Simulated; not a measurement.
Results of a calculation; reference values are marked as such.
Q: Valence configurations of the seaborgium ion Sg+ (all share [Rn]). Code: a radial shooting solver on a logarithmic mesh with Libxc functionals. Model: Dirac Kohn-Sham, BLYP, spin-unpolarised, spherical densities, finite nucleus; open shells fill j = l - 1/2 first; Fermi nuclear charge, rms radius 5.97 fm (estimated from 0.836 A^(1/3) + 0.57 fm). Order these by energy: 5f13 6d2.5 7s2 7p1.5; 5f13 6d4 7s2; 5f13 6d3 7s2 7p1; 5f14 6d2 7s2 7p1; 5f13 6d5 7s1; 5f14 6d3 7s1.5 7p0.5; 5f14 6d2.5 7s2 7p0.5; 5f13.5 6d3.5 7s2; 5f14 6d3 7s2; 5f14 6d3 7s1 7p1.

A: From the lowest, in eV above it: 5f14 6d3 7s2 0.000; 5f14 6d2.5 7s2 7p0.5 2.036; 5f14 6d3 7s1.5 7p0.5 2.704; 5f14 6d2 7s2 7p1 4.347; 5f14 6d3 7s1 7p1 5.442; 5f13.5 6d3.5 7s2 12.222; 5f13 6d4 7s2 25.485; 5f13 6d5 7s1 28.217; 5f13 6d3 7s2 7p1 30.832; 5f13 6d2.5 7s2 7p1.5 33.951. NIST lists [Rn] 5f14 6d3 7s2 as the ground configuration; this level of theory agrees among the configurations tried. The energies are those of spherical spin-averaged densities, not of single terms.

Cost: 10 timed runs behind this needed 0.27 to 0.3 s of wall time each (median 0.28 s), on one thread (processor not recorded).
